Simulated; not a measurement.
Intended: HCl3OTi (SMILES [OH][Ti]([Cl])([Cl])[Cl]), singlet, geometry from GFN2-xTB (such geometries of metal compounds can be far from the true shape), BLYP/3-21G.

The input:
Input:
```yaml
crystal:
  periodic: [false, false, false]
  atoms:
    - {symbol: Ti, position_ang: [-0.31898315, 0.16422268, 0.01665685]}
    - {symbol: Cl, position_ang: [1.28654172, 1.40077087, -0.62802818]}
    - {symbol: Cl, position_ang: [0.36942043, -0.63338132, 1.86390039]}
    - {symbol: Cl, position_ang: [-0.24047436, -1.49612771, -1.30978699]}
    - {symbol: O, position_ang: [-1.79928869, 0.92633109, 0.09395633]}
    - {symbol: H, position_ang: [-2.65135360, 1.36500122, 0.13844996]}
basis:
  gaussian:
    orbital: 3-21G.json
hamiltonian:
  xc: blyp
```
The basis file holds 3-21G in the JSON format of the Basis Set Exchange.

The log (banner, timings and long lists left out):

```
Error: YAML parse error: error: line 12 column 5: unknown field `orbital`, expected one of orbitals, fitting, final_grid, nuclear_model, ghost_atoms, point_charges, symmetry_tolerance_ang, pivot_positions_ang, initial_orbitals, maximum_overlap, occupation
  --> <input>:12:5
   |
10 | basis:
11 |   gaussian:
12 |     orbital: 3-21G.json
   |     ^ unknown field `orbital`, expected one of orbitals, fitting, final_grid, nuclear_model, ghost_atoms, point_charges, symmetry_tolerance_ang, pivot_positions_ang, initial_orbitals, maximum_overlap, occupation
13 | hamiltonian:
14 |   xc: blyp
   |
```

Find the mistake and give the fix.

A key is misspelt. The program stops before any SCF cycle: `Error: YAML parse error: error: line 12 column 5: unknown field 'orbital', expected one of orbitals, fitting, final_grid, nuclear_model, ghost_atoms, point_charges, symmetry_tolerance_ang, pivot_positions_ang, initial_orbitals, maximum_overlap, occupation`. Mend: orbitals.
Input:
```diff
   gaussian:
-    orbital: 3-21G.json
+    orbitals: 3-21G.json
 hamiltonian:
```
The mended run converges to -2295.01234 Eh.
